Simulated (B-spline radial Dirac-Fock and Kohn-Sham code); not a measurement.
Method: relaxed Dirac-Fock hole states (ΔSCF) with Breit and QED corrections and a finite nucleus. Computed with a radial finite-basis atomic code. Correlation and solid-state effects are left out.

Question: An atom or ion in its tabulated ground configuration has these computed binding energies (the last is its least bound level). Which is it?

```tsv
level	binding energy (eV)
L3	21647.1
M1	8958.6
M3	7441.8
N1	4013.0
N2	3831.7
N3	3472.6
N4,5	3157.2
```

Answer: Cm⁵²⁺: Z = 96 with 44 electrons, [Kr] 4d8.

Question: An atom or ion in its tabulated ground configuration has these computed binding energies (the last is its least bound level). Which is it?

| level | binding energy (eV) |
| --- | --- |
| 2p1/2 | 6358.6 |
| 2p3/2 | 5917.4 |
| 3s | 1632.5 |
| 3p1/2 | 1467.8 |
| 3p3/2 | 1379.3 |
| 4d3/2 | 293.8 |
| 5s | 190.3 |

Answer: Ce¹¹⁺: Z = 58 with 47 electrons, [Kr] 4d10 5s1.

Question: An atom or ion in its tabulated ground configuration has these computed binding energies (the last is its least bound level). Which is it?

```tsv
level	binding energy (eV)
1s	3130.7
2s	517.9
2p	461.9
```

Answer: Cl⁹⁺: Z = 17 with 8 electrons, [He] 2s2 2p4. The hydrogen-like estimate √(E/Ry) = 15.2 for the K level lies 1.8 below Z; the outermost level, at 461.9 eV, fixes the charge.

Question: Identify the element and charge state from the binding energies below (tabulated ground configuration; the least bound level is included).

```tsv
level	binding energy (eV)
1s	61807.7
2s	10974.6
2p3/2	9423.3
3s	2885.3
4s	947.2
4d3/2	642.7
4f	445.3
```

Answer: Yb¹⁸⁺: Z = 70 with 52 electrons, [Kr] 4d10 4f6. The hydrogen-like estimate √(E/Ry) = 67.4 for the K level lies 2.6 below Z (screening lowers it, relativity raises it); the outermost level, at 445.3 eV, fixes the charge.

Question: An atom or ion in its tabulated ground configuration has these computed binding energies (the last is its least bound level). Which is it?

| level | binding energy (eV) |
| --- | --- |
| L2 | 18814.7 |
| L3 | 16509.0 |
| M2 | 6625.2 |
| M3 | 6077.8 |
| M4 | 5625.0 |
| M5 | 5509.2 |
| N1 | 3401.8 |

Answer: Bi⁵⁴⁺: Z = 83 with 29 electrons, [Ar] 3d10 4s1.
